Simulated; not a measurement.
Series TiF3X: ωB97X-V/def2-TZVP single points on relaxed structures, gas phase. Core potentials for I, no spin–orbit coupling. Binding counts from free atoms in the multiplicity of their measured ground term, without zero-point energy. Names give formal oxidation states. The structures are stationary points that may keep the symmetry of their start.

```tsv
species	atoms	state	geometry	HOMO (eV)	LUMO (eV)	gap (eV)	binding per atom (eV)	point group (within 0.1 Å)
TiHF3	5	singlet	PBE-D4/def2-TZVP	-12.39	-0.81	11.57	4.25	C3v
TiClF3	5	singlet	PBE-D4/def2-SVP	-12.61	-1.18	11.43	4.55	C3v
TiIF3	5	singlet	r2SCAN-D4/def2-SVP	-10.64	-1.20	9.44	4.28	C3v
TiBrF3	5	singlet	PBE0-D4/def2-SVP	-11.69	-1.03	10.67	4.43	C3v
Ti(OH)F3 (TiOF3H)	6	singlet	PBE-D4/def2-SVP	-13.09	-0.32	12.77	4.66	Cs
Ti(NH2)F3 (TiNF3H2)	7	singlet	PBE0-D4/def2-SVP	-11.02	0.03	11.05	4.33	–
TiMeF3 (CH3F3Ti)	8	singlet	r2SCAN-D4/def2-SVP	-11.32	-0.05	11.27	4.32	–
Ti(OtBu)F3 (C4H9F3OTi)	18	singlet	r2SCAN-D4/def2-SVP	-11.51	0.25	11.76	4.40	–
```

The gap (eV) runs from 9.44 (TiIF3) to 12.77 (Ti(OH)F3).

Cost: 24 of the runs behind this (inputs of 5 to 18 atoms) needed 1 to 58 s of wall time each (median 5.2 s), on 4 threads of various Arm Neoverse and Intel Xeon processors. The hosts were shared with other jobs. The program was a development build.
